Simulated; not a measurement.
Values are calculated unless marked as measured or tabulated.
Effect of the nuclear size on neutral lawrencium, [Rn] 5f14 7s2 7p1. Level of theory: Dirac Kohn-Sham, LDA (Slater exchange, Perdew-Wang correlation), spin-unpolarised, spherical densities, finite nucleus; open shells fill j = l - 1/2 first; Fermi nuclear charge, rms radius 5.95 fm (a radial shooting solver on a logarithmic mesh with Libxc functionals). The rms radius is varied about that value; shifts are against it.

[
 {"rms radius (fm)": "5.3281", "total energy shift (eV)": "-212", "density at nucleus (e/bohr^3)": "1.7e+07", "1s1/2 shift (meV)": "-78700", "2s1/2 shift (meV)": "-15000", "5p1/2 shift (meV)": "-29.5", "6s1/2 shift (meV)": "-53.9", "6p1/2 shift (meV)": "-1.21", "7s1/2 shift (meV)": "-3.60", "7p1/2 shift (meV)": "1.02"},
 {"rms radius (fm)": "5.7562", "total energy shift (eV)": "-65.8", "density at nucleus (e/bohr^3)": "1.605e+07", "1s1/2 shift (meV)": "-24500", "2s1/2 shift (meV)": "-4670", "5p1/2 shift (meV)": "-9.20", "6s1/2 shift (meV)": "-16.7", "6p1/2 shift (meV)": "-0.378", "7s1/2 shift (meV)": "-1.12", "7p1/2 shift (meV)": "0.316"},
 {"rms radius (fm)": "5.9465", "total energy shift (eV)": "0", "density at nucleus (e/bohr^3)": "1.567e+07", "1s1/2 shift (meV)": "0.000", "2s1/2 shift (meV)": "0.000", "5p1/2 shift (meV)": "0.000", "6s1/2 shift (meV)": "0.000", "6p1/2 shift (meV)": "0.000", "7s1/2 shift (meV)": "0.000", "7p1/2 shift (meV)": "0.000"},
 {"rms radius (fm)": "6.1784", "total energy shift (eV)": "80.9", "density at nucleus (e/bohr^3)": "1.523e+07", "1s1/2 shift (meV)": "30100", "2s1/2 shift (meV)": "5740", "5p1/2 shift (meV)": "11.3", "6s1/2 shift (meV)": "20.6", "6p1/2 shift (meV)": "0.469", "7s1/2 shift (meV)": "1.37", "7p1/2 shift (meV)": "-0.389"},
 {"rms radius (fm)": "6.6125", "total energy shift (eV)": "234", "density at nucleus (e/bohr^3)": "1.447e+07", "1s1/2 shift (meV)": "87200", "2s1/2 shift (meV)": "16600", "5p1/2 shift (meV)": "32.9", "6s1/2 shift (meV)": "59.6", "6p1/2 shift (meV)": "1.37", "7s1/2 shift (meV)": "3.98", "7p1/2 shift (meV)": "-1.13"}
]

Slopes of the eigenvalues against <r^2> in GHz/fm^2, as finite differences over the two radii next to the reference (eigenvalue slopes, not the field-shift constants of lines): 1s1/2 2620000, 2s1/2 500000, 5p1/2 986, 6s1/2 1790, 6p1/2 40.7, 7s1/2 120, 7p1/2 -33.8.

Time and hardware: 5 timed runs behind this needed 0.32 s of wall time each, on one thread of Arm Neoverse N1. The hosts were shared with other jobs.
